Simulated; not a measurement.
Calculated with an electronic-structure code (gas phase, PBE0-D4/def2-TZVP geometries, no zero-point term in ΔE). CCSD(T)/CBS is the MP2 limit (def2-TZVPP, def2-QZVPP) plus CCSD(T) − MP2 in def2-TZVPP, frozen cores. This one scheme is used for every species. Functionals use def2-TZVPP. B3LYP here is the variant with VWN-RPA as its local correlation; programs differ in this. Each species was taken in one conformer, which may not be the lowest.

Reaction (formal exchange of groups at the Si–C bond): `C#C[SiH](F)F` + `BOCCO` → `BOC[SiH](F)F` + `C#CCO`

**Question.** Is it downhill or uphill in electronic energy at CCSD(T)/CBS, and by how much? (An estimate is asked.)

**Answer.** The program gave: Uphill: ΔE = +0.57 eV.

**Question.** What do these levels give: r2SCAN-D4, PBE0-D4, B3LYP-D4, ωB97M-V, PBE, PBE0, B3LYP, CCSD/def2-TZVPP, CCSD(T)/def2-TZVPP, MP2/def2-QZVPP, MP2/CBS(def2), CCSD/CBS(def2)? (An estimate is asked.)

**Answer.** The calculation gave: r2SCAN-D4 0.50, PBE0-D4 0.45, B3LYP-D4 0.47, ωB97M-V 0.49, PBE 0.42, PBE0 0.45, B3LYP 0.48, CCSD/def2-TZVPP 0.56, CCSD(T)/def2-TZVPP 0.57, MP2/def2-QZVPP 0.58, MP2/CBS(def2) 0.58, CCSD/CBS(def2) 0.57 eV.

Largest T1 diagnostic among the species: 0.013.

From PBE to PBE0 (25 % exact exchange), in def2-TZVPP and without D4, ΔE moves by +0.03 eV.

Wall-clock times of runs on species here (7 to 12 atoms): PBE0-D4/def2-TZVPP single point (4 runs), 1.2 to 2.9 s each; CCSD(T)/def2-TZVPP single point (4 runs), 21 s to 2.9 min each. They ran on 2 to 4 threads of Arm Neoverse V1 or Intel Xeon Platinum 8488C (where recorded). Some hosts were shared with other jobs. The program was a development build.
